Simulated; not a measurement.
Values are calculated unless marked as measured or tabulated.
All-electron atom: V4+ in [Ar] 3d1. Code: a radial shooting solver on a logarithmic mesh with Libxc functionals. Model: Dirac Kohn-Sham, revPBE, spin-unpolarised, spherical densities, finite nucleus; open shells are shared between the two j in proportion to 2j + 1; Fermi nuclear charge, rms radius 3.6002 fm.

X-ray form factor f0, the Fourier transform of the density (f0(0) = 19):

sin(theta)/lambda (1/angstrom)  f0 (electrons)
0.05                                    18.804
0.1                                     18.240
0.15                                    17.368
0.2                                     16.279
0.25                                    15.068
0.3                                     13.827
0.4                                     11.527
0.5                                      9.709
0.6                                      8.413
0.8                                      6.898
1                                        5.976
1.25                                     4.950
1.5                                      3.976
2                                        2.522

The run behind this took 0.07 s (wall time) on one thread of Arm Neoverse V2. The host was shared with other jobs, which can slow a run.
